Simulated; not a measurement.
A set of 12 reactions (group exchange), with CCSD(T)/CBS values in kJ/mol:

```tsv
reaction	ΔE
`O=CCC1CO1` + `C=C` → `C=CCC1CO1` + `C=O`	21.7
`C[Si](C)(F)[SeH]` + `FC1(S)C=N1` → `FC1([SeH])C=N1` + `C[Si](C)(F)S`	5.6
`C[O][Al]([SH])[SH]` + `CC` → `C[CH2][Al]([SH])[O]C` + H₂S	121.5
`CCC1CCCCC1` + `CC` → `CCCC1CCCCC1` + CH₄	-2.9
`BN[SiH2]O` + `CC(C)(C)Cl` → `BC(C)(C)Cl` + `CN[SiH2]O`	177.5
`[NH2][SnH3]` + `FC(F)F` → `F[C](F)(F)[SnH3]` + NH₃	34.4
`CNB(C)C` + `BC` → `BCB(C)C` + CH₃NH₂	118.0
`[TeH]CI` + `[AlH2][CH2][SiH3]` → `[SiH3][CH2][AlH][TeH]` + `CI`	-175.1
`[CH3][GeH]([CH3])[C]#N` + `BC#C` → `[BH2][GeH]([CH3])[CH3]` + `C#CC#N`	121.1
`C[SiH]([SiH3])[SbH2]` + `[AlH3]` → `C[SiH]([AlH2])[SbH2]` + SiH₄	-19.7
`C[SiH2]C(=N)N` + `B1CO1` → `CC1BO1` + `N=C(N)[SiH3]`	35.3
`O=C(S)C[SeH]` + CH₄ → `CCC(=O)S` + H₂Se	-9.8
```

Gas-phase electronic energies from the program, PBE0-D4/def2-TZVP geometries. CCSD(T)/CBS is the MP2 limit (def2-TZVPP, def2-QZVPP) plus CCSD(T) − MP2 in def2-TZVPP, frozen cores. This one scheme is used for every species. DFT in def2-TZVPP. B3LYP here is the variant with VWN-RPA as its local correlation; programs differ in this. def2 core potentials past Kr. For Ge, I, Sb, Se, Sn, Te outer-core shells are correlated without core-valence functions, which leaves a few kJ/mol of doubt a bond. Scalar relativity is left out up to krypton. One conformer a species, not always the lowest. Close contacts that the SMILES don't draw, and that count in the energies: Cl···B 2.09 Å in `BC(C)(C)Cl`.

Problem. Give the mean, mean absolute and largest difference (level minus CCSD(T)/CBS, kJ/mol) for: PBE-D4, r2SCAN-D4, ωB97X-V, ωB97M-V, B2PLYP, PBE, r2SCAN, B3LYP, MP2/def2-TZVPP, CCSD(T)/def2-TZVPP, HF/def2-QZVPP, HF/CBS(def2), MP2/CBS(def2), CCSD/CBS(def2). (Estimate.)

Solution. Computed: 
```json
{"level": "PBE-D4", "mean": "-5.3", "mean absolute": "6.5", "largest": "-22.5"}
{"level": "r2SCAN-D4", "mean": "-2.8", "mean absolute": "4.6", "largest": "-11.3"}
{"level": "ωB97X-V", "mean": "-0.3", "mean absolute": "2.6", "largest": "6.6"}
{"level": "ωB97M-V", "mean": "-0.5", "mean absolute": "2.8", "largest": "7.1"}
{"level": "B2PLYP", "mean": "1.0", "mean absolute": "2.6", "largest": "4.9"}
{"level": "PBE", "mean": "-4.9", "mean absolute": "6.8", "largest": "-23.0"}
{"level": "r2SCAN", "mean": "-2.6", "mean absolute": "4.8", "largest": "-11.4"}
{"level": "B3LYP", "mean": "0.2", "mean absolute": "4.4", "largest": "8.6"}
{"level": "MP2/def2-TZVPP", "mean": "1.1", "mean absolute": "2.5", "largest": "7.9"}
{"level": "CCSD(T)/def2-TZVPP", "mean": "0.0", "mean absolute": "1.4", "largest": "-3.5"}
{"level": "HF/def2-QZVPP", "mean": "7.2", "mean absolute": "11.8", "largest": "24.2"}
{"level": "HF/CBS(def2)", "mean": "7.2", "mean absolute": "11.8", "largest": "24.3"}
{"level": "MP2/CBS(def2)", "mean": "1.1", "mean absolute": "1.9", "largest": "5.3"}
{"level": "CCSD/CBS(def2)", "mean": "1.0", "mean absolute": "1.8", "largest": "4.4"}
```

The largest T1 diagnostic in the set is 0.016, for `B1CO1` (customary mark 0.02).

CCSD(T)/CBS is a level of theory with its own doubt, and the functionals carry their triple-zeta basis error, so these figures describe this set and don't rank the functionals.

Wall-clock times of runs on species here (3 to 27 atoms): PBE-D4/def2-TZVPP single point (46 runs), 0.2 to 15 s each on 2 to 5 threads, plus one NVIDIA H100 GPU for 4 of the runs; r2SCAN-D4/def2-TZVPP single point (46 runs), 0.45 to 18 s each on 2 to 5 threads, plus one NVIDIA H100 GPU for 4 of the runs; wB97X-V/def2-TZVPP single point (46 runs), 0.45 to 22 s each on 2 to 5 threads, plus one NVIDIA H100 GPU for 4 of the runs; wB97M-V/def2-TZVPP single point (46 runs), 0.7 to 31 s each on 2 to 5 threads, plus one NVIDIA H100 GPU for 4 of the runs; MP2/def2-QZVPP single point (34 runs), 4.6 s to 19 min each on 2 to 5 threads, plus one NVIDIA H100 GPU for 5 of the runs; PBE0-D4/def2-TZVP vibrational analysis (33 runs), 1.7 s to 5.2 min each on 2 to 4 threads, plus one NVIDIA H100 GPU for one of the runs. They ran on various AMD EPYC, Arm Neoverse and Intel Xeon processors (where recorded). Some hosts and some GPUs were shared, so the times are rough. The program was a development build.
